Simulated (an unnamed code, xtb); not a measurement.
# Ligand exchange: C3H7F + GeH3(SH) → C3H8S + GeH3F

Species: C3H7F (2-fluoropropane) `CC(C)F`, singlet; GeH3(SH), singlet; C3H8S (2-propanethiol) `CC(C)S`, singlet; GeH3F (fluorogermane) `[F][GeH3]`, singlet. The partners trade F for SH: C–F and Ge–SH bonds give way to C–SH and Ge–F.

Shapes, held fixed at every level: PBE0-D4/def2-TZVP. Flexible molecules stand in one conformer, not always the lowest. Programs: unnamed code, xtb 6.7.1, xtb 6.7.1 later snapshot. The zero-point and thermal change to 298 K, harmonic and unscaled (PBE0-D4/def2-TZVP), is -0.2 kJ/mol.

| level | kind | ΔH(298 K) (kJ/mol) | less CCSD(T)/def2-TZVPP | core time (sum over the molecules) |
| --- | --- | --- | --- | --- |
| GFN2-xTB | semi-empirical | -30.9 | -4.0 | – |
| HF/def2-TZVPP | Hartree–Fock | -17.2 | +9.7 | – |
| r2SCAN-D4/def2-TZVPP | meta-GGA | -19.4 | +7.5 | 30 s |
| B3LYP-D4/def2-TZVPP | global hybrid | -22.3 | +4.6 | 28 s |
| BHLYP-D4/def2-TZVPP | global hybrid | -20.9 | +6.0 | 20 s |
| wB97M-V/def2-TZVPP | range-separated hybrid | -22.9 | +4.0 | 71 s |
| B2PLYP/def2-TZVPP | double hybrid | -24.8 | +2.1 | 34 s |
| MP2/def2-SVP | perturbation theory | -35.8 | -8.9 | – |
| CCSD(T)/def2-TZVPP | coupled cluster or CI | -26.9 | 0.0 | 7.1 min |

The highest level, CCSD(T)/def2-TZVPP, gives ΔH(298 K) = -26.9 kJ/mol; the levels span -35.8 to -17.2. The column of differences is taken from that level and isn't an error. No measured value is set beside it here. Relativity is left out for Ge unless named. Correlated rows may include outer-core shells of Ge, which these sets cover unevenly. Core time is wall time times threads, on shared x86 and Arm servers, and rough.

Time and hardware: timed runs on various Arm Neoverse and Intel Xeon processors (where recorded). Among them: PBE0-D4/def2-TZVP vibrational analysis in the unnamed code (4 runs, 5 to 12 atoms), 33 s to 2 min each on 2 to 4 threads. The times give a sense of scale, and aren't a controlled comparison. Some hosts were shared, so the times are rough. The unnamed code was a development build.
